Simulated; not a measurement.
# Nudged elastic band run: CH8AsBO

The input (input.yaml):

```yaml
crystal:
  periodic: [false, false, false]
  atoms:
    - { symbol: B, position_ang: [-0.371491, -0.025619, 1.457283] }
    - { symbol: O, position_ang: [0.200409, -1.070814, 0.822698] }
    - { symbol: C, position_ang: [-0.41069, -1.735786, -0.273862] }
    - { symbol: H, position_ang: [-1.477462, 0.376507, 1.120197] }
    - { symbol: H, position_ang: [0.263085, 0.462541, 2.373741] }
    - { symbol: H, position_ang: [0.767129, 2.401656, 0.251102] }
    - { symbol: As, position_ang: [1.113049, 2.46593, -1.248157] }
    - { symbol: H, position_ang: [-1.416123, -1.319058, -0.49959] }
    - { symbol: H, position_ang: [-0.504205, -2.815637, -0.03755] }
    - { symbol: H, position_ang: [0.237189, -1.630494, -1.168713] }
    - { symbol: H, position_ang: [1.820927, 1.099163, -1.176496] }
    - { symbol: H, position_ang: [-0.221917, 1.79161, -1.620653] }
basis:
  gaussian: { orbitals: def2-SVP }
hamiltonian:
  xc: pbe
neb:
  order_check: false
  images: 5
  f_tol: 0.05
  max_iterations: 60
  final_atoms:
    - { symbol: B, position_ang: [-0.30032685, 0.83422938, 0.93016659] }
    - { symbol: O, position_ang: [0.33947158, -0.65844194, 0.61371707] }
    - { symbol: C, position_ang: [-0.38567067, -1.51151155, -0.30410782] }
    - { symbol: H, position_ang: [-1.51102038, 0.6609943, 0.92051462] }
    - { symbol: H, position_ang: [0.17732214, 1.12937569, 2.01626946] }
    - { symbol: H, position_ang: [1.22339581, -0.45290711, 0.23685618] }
    - { symbol: As, position_ang: [0.35042813, 2.17075179, -0.53609901] }
    - { symbol: H, position_ang: [-1.34844889, -1.74301734, 0.18260724] }
    - { symbol: H, position_ang: [0.19528052, -2.44040901, -0.46025052] }
    - { symbol: H, position_ang: [-0.56601325, -0.98705614, -1.26448236] }
    - { symbol: H, position_ang: [1.82208436, 1.67517041, -0.55096351] }
    - { symbol: H, position_ang: [0.00339751, 1.32282053, -1.78422795] }
  initial_path:
    images:
      - { positions_ang: [[-0.371491, -0.025619, 1.457283], [0.200409, -1.070814, 0.822698], [-0.41069, -1.735786, -0.273862], [-1.477462, 0.376507, 1.120197], [0.263085, 0.462541, 2.373741], [0.767129, 2.401656, 0.251102], [1.113049, 2.46593, -1.248157], [-1.416123, -1.319058, -0.49959], [-0.504205, -2.815637, -0.03755], [0.237189, -1.630494, -1.168713], [1.820927, 1.099163, -1.176496], [-0.221917, 1.79161, -1.620653]] }
      - { positions_ang: [[-0.3359418, 0.21924136, 1.33042325], [0.26556474, -0.99719931, 0.75993388], [-0.4018759, -1.68726905, -0.26974768], [-1.45725627, 0.49142845, 1.03142336], [0.21814633, 0.61915509, 2.30162315], [0.73699849, 1.70351299, 0.22402753], [0.99295117, 2.36818529, -0.99461484], [-1.40977913, -1.45639954, -0.29124836], [-0.30486932, -2.73211814, -0.15090673], [0.00808801, -1.45710952, -1.19437935], [1.8528629, 1.17616878, -1.10929584], [-0.1649892, 1.75240261, -1.63723839]] }
      - { positions_ang: [[-0.30039261, 0.46410173, 1.20356351], [0.33072047, -0.92358462, 0.69716977], [-0.39306181, -1.6387521, -0.26563336], [-1.43705055, 0.60634991, 0.94264972], [0.17320767, 0.77576917, 2.2295053], [0.70686798, 1.00536997, 0.19695307], [0.87285335, 2.27044058, -0.74107267], [-1.40343526, -1.59374108, -0.08290672], [-0.10553365, -2.64859928, -0.26426347], [-0.22101298, -1.28372504, -1.22004569], [1.88479879, 1.25317456, -1.04209567], [-0.1080614, 1.71319521, -1.65382377]] }
      - { positions_ang: [[-0.26484341, 0.70896209, 1.07670376], [0.39587621, -0.84996993, 0.63440565], [-0.38424771, -1.59023515, -0.26151903], [-1.41684482, 0.72127136, 0.85387608], [0.128269, 0.93238326, 2.15738744], [0.67673747, 0.30722696, 0.1698786], [0.75275552, 2.17269587, -0.48753051], [-1.3970914, -1.73108263, 0.12543492], [0.09380203, -2.56508042, -0.3776202], [-0.45011397, -1.11034057, -1.24571204], [1.91673469, 1.33018034, -0.97489551], [-0.0511336, 1.67398782, -1.67040916]] }
      - { positions_ang: [[-0.27667123, 0.75071785, 1.02785804], [0.37707467, -0.78612727, 0.62750946], [-0.38472203, -1.56399395, -0.2757153], [-1.44823668, 0.70117901, 0.87608893], [0.14462005, 0.9980474, 2.11034812], [0.85895692, 0.05384894, 0.19220446], [0.61864639, 2.17204784, -0.50372001], [-1.38087723, -1.73506086, 0.14449236], [0.12762819, -2.52352329, -0.40516364], [-0.48874706, -1.06924576, -1.25196881], [1.88518458, 1.44517703, -0.83358484], [-0.03295657, 1.55693206, -1.70834876]] }
      - { positions_ang: [[-0.28849904, 0.79247361, 0.97901232], [0.35827313, -0.72228461, 0.62061326], [-0.38519635, -1.53775275, -0.28991156], [-1.47962853, 0.68108666, 0.89830178], [0.16097109, 1.06371155, 2.06330879], [1.04117637, -0.19952908, 0.21453032], [0.48453726, 2.17139981, -0.51990951], [-1.36466306, -1.7390391, 0.1635498], [0.16145435, -2.48196615, -0.43270708], [-0.52738016, -1.02815095, -1.25822558], [1.85363447, 1.56017372, -0.69227418], [-0.01477953, 1.43987629, -1.74628835]] }
      - { positions_ang: [[-0.30032685, 0.83422938, 0.93016659], [0.33947158, -0.65844194, 0.61371707], [-0.38567067, -1.51151155, -0.30410782], [-1.51102038, 0.6609943, 0.92051462], [0.17732214, 1.12937569, 2.01626946], [1.22339581, -0.45290711, 0.23685618], [0.35042813, 2.17075179, -0.53609901], [-1.34844889, -1.74301734, 0.18260724], [0.19528052, -2.44040901, -0.46025052], [-0.56601325, -0.98705614, -1.26448236], [1.82208436, 1.67517041, -0.55096351], [0.00339751, 1.32282053, -1.78422795]] }
```

Run as:

```bash
$ dft run input.yaml --threads 2 --pin off --max-ram 3072MiB --backend cpu --events-out ev --progress --plain --runs-dir out
```

Output, in part (warnings, iteration lines, the closing report on the highest movable image, with atoms numbered from 0):

```
NEB end point (image 0): max|allowed force component| = 1.453e-2 eV/Å (the criterion of neb.relax_end_points is 1.000e-2)
NEB end point (image 6): max|allowed force component| = 5.602e-3 eV/Å (the criterion of neb.relax_end_points is 1.000e-2)
NEB iter   1: max|band force component| = 4.362e0 eV/Å  barrier→ = 1.7980 eV  barrier← = 1.1995 eV  Δτ_max = 0.1976 Å  (190 SCF iters)
NEB iter   2: max|band force component| = 2.636e0 eV/Å  barrier→ = 1.7993 eV  barrier← = 1.2008 eV  Δτ_max = 0.1988 Å  (155 SCF iters)
NEB iter   3: max|band force component| = 3.669e0 eV/Å  barrier→ = 1.3559 eV  barrier← = 0.7574 eV  Δτ_max = 0.1002 Å  (158 SCF iters)
NEB iter   4: max|band force component| = 2.703e0 eV/Å  barrier→ = 1.2278 eV  barrier← = 0.6292 eV  Δτ_max = 0.1000 Å  (150 SCF iters)
NEB iter   5: max|band force component| = 8.785e-1 eV/Å  barrier→ = 1.2105 eV  barrier← = 0.6120 eV  Δτ_max = 0.1630 Å  (144 SCF iters)
NEB iter   6: max|band force component| = 8.574e-1 eV/Å  barrier→ = 1.0522 eV  barrier← = 0.4537 eV  CI = image 4  Δτ_max = 0.2000 Å  (141 SCF iters)
NEB iter   7: max|band force component| = 9.851e-1 eV/Å  barrier→ = 1.3312 eV  barrier← = 0.7326 eV  CI = image 4  Δτ_max = 0.2000 Å  (146 SCF iters)
NEB iter   8: max|band force component| = 4.401e-1 eV/Å  barrier→ = 1.4848 eV  barrier← = 0.8863 eV  CI = image 4  Δτ_max = 0.1958 Å  (146 SCF iters)
NEB iter   9: max|band force component| = 2.526e-1 eV/Å  barrier→ = 1.4196 eV  barrier← = 0.8211 eV  CI = image 4  Δτ_max = 0.1327 Å  (143 SCF iters)
NEB iter  10: max|band force component| = 3.599e-1 eV/Å  barrier→ = 1.3957 eV  barrier← = 0.7972 eV  CI = image 4  Δτ_max = 0.0670 Å  (140 SCF iters)
NEB iter  11: max|band force component| = 3.492e-1 eV/Å  barrier→ = 1.3802 eV  barrier← = 0.7817 eV  CI = image 4  Δτ_max = 0.1344 Å  (143 SCF iters)
NEB iter  12: max|band force component| = 2.722e-1 eV/Å  barrier→ = 1.3543 eV  barrier← = 0.7558 eV  CI = image 4  Δτ_max = 0.1342 Å  (140 SCF iters)
NEB iter  13: max|band force component| = 1.786e-1 eV/Å  barrier→ = 1.3360 eV  barrier← = 0.7375 eV  CI = image 4  Δτ_max = 0.1900 Å  (141 SCF iters)
NEB iter  14: max|band force component| = 1.470e-1 eV/Å  barrier→ = 1.3212 eV  barrier← = 0.7227 eV  CI = image 4  Δτ_max = 0.1183 Å  (140 SCF iters)
NEB iter  15: max|band force component| = 2.382e-1 eV/Å  barrier→ = 1.3171 eV  barrier← = 0.7186 eV  CI = image 4  Δτ_max = 0.0594 Å  (141 SCF iters)
NEB iter  16: max|band force component| = 1.854e-1 eV/Å  barrier→ = 1.3150 eV  barrier← = 0.7165 eV  CI = image 4  Δτ_max = 0.0592 Å  (144 SCF iters)
NEB iter  17: max|band force component| = 2.897e-1 eV/Å  barrier→ = 1.3148 eV  barrier← = 0.7163 eV  CI = image 4  Δτ_max = 0.0297 Å  (142 SCF iters)
NEB iter  18: max|band force component| = 9.868e-2 eV/Å  barrier→ = 1.3141 eV  barrier← = 0.7156 eV  CI = image 4  Δτ_max = 0.0567 Å  (147 SCF iters)
NEB iter  19: max|band force component| = 6.393e-2 eV/Å  barrier→ = 1.3139 eV  barrier← = 0.7154 eV  CI = image 4  Δτ_max = 0.0321 Å  (147 SCF iters)
NEB iter  20: max|band force component| = 4.502e-2 eV/Å  barrier→ = 1.3138 eV  barrier← = 0.7153 eV  CI = image 4  Δτ_max = 0.0000 Å  (286 SCF iters)
Total energy: -64705.98562344 eV, -2377.9011123690 hartree
Atom 0 at    -0.250994     0.583273     0.990206 Å, force     0.002910     0.008089     0.004745 eV/Å
Atom 1 at     0.368813    -0.772044     0.583324 Å, force    -0.010862    -0.007988    -0.014445 eV/Å
Atom 2 at    -0.459235    -1.637417    -0.195309 Å, force     0.010017     0.011098     0.010482 eV/Å
Atom 3 at    -1.452837     0.669293     0.796518 Å, force     0.000996    -0.000570    -0.003761 eV/Å
Atom 4 at     0.226669     0.998756     2.029036 Å, force    -0.001731    -0.001540    -0.001034 eV/Å
Atom 5 at     0.721259     0.293569    -0.103017 Å, force     0.001602    -0.003892     0.002917 eV/Å
Atom 6 at     0.527455     2.105789    -0.482681 Å, force    -0.001066    -0.002461     0.000699 eV/Å
Atom 7 at    -1.355319    -1.930966     0.390488 Å, force    -0.001850    -0.001639     0.002102 eV/Å
Atom 8 at     0.127583    -2.540729    -0.452802 Å, force     0.002693    -0.002645    -0.000622 eV/Å
Atom 9 at    -0.801642    -1.146637    -1.134332 Å, force    -0.001121     0.000566    -0.001806 eV/Å
Atom 10 at     2.050192     1.880982    -0.541002 Å, force     0.000050    -0.000868    -0.000287 eV/Å
Atom 11 at     0.297957     1.496130    -1.880431 Å, force    -0.001639     0.001849     0.001011 eV/Å
Dipole moment:    -0.021858    -0.301755    -0.349769 e Å
```

The forces met the threshold. A vibrational analysis at the climbing image gives one clearly imaginary mode, 1029i cm⁻¹: a first-order saddle point. The orbitals stay closed-shell, which can raise the energy where a bond breaks towards radicals; this wasn't checked here.

Final band (atoms are numbered from 1 in the order of the input):

```tsv
image	path coordinate (Å)	energy (eV)	H6–As7 (Å)	B1–As7 (Å)	O2–H6 (Å)
0	0.00	0.00	1.54	3.97	3.56
1	1.30	0.01	1.54	4.13	3.25
2	2.59	0.04	1.54	3.89	2.71
3	3.89	0.18	1.55	3.17	2.27
4	5.18	1.31	1.86	2.26	1.32
5	5.96	0.63	2.56	2.10	0.99
6	6.74	0.60	2.87	2.09	0.98
```

Time of the run: 4 min on 2 threads of Arm Neoverse V1, with other jobs on the host, peak memory 0.16 GiB.
